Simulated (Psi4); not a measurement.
Here is a job for Psi4 on triplet butadiene, with one terminal C–H bond stretched far beyond its relaxed length.
```
memory 2 GB

molecule mol {
0 3
  C     1.754599    0.263780   -0.676610
  C     0.650068   -0.060478    0.177821
  C    -0.686995    0.056533   -0.167933
  C    -1.727704   -0.257642    0.660565
  H     2.194844    1.246211   -0.672374
  H     2.208582   -0.479428   -1.309498
  H     0.872095   -0.428401    1.179121
  H    -0.911263    0.421928   -1.162435
  H    -2.748788   -0.149124    0.344629
  H    -1.451819   -0.844368    2.255653
}

set basis 6-31g
set reference uks

energy('pbe')
print_variables()
```

Give the nuclear repulsion energy at the level PBE/6-31G in Psi4 1.11.

101.2158 Eh

Estimate the total energy that PBE/6-31G returns for this input.

-155.5603 Eh

What is the computed <S^2> (PBE/6-31G)?

2.019

Give the number of basis functions at the level PBE/6-31G.

48

These values belong to the state on which the SCF converged, which isn't shown to be the lowest.
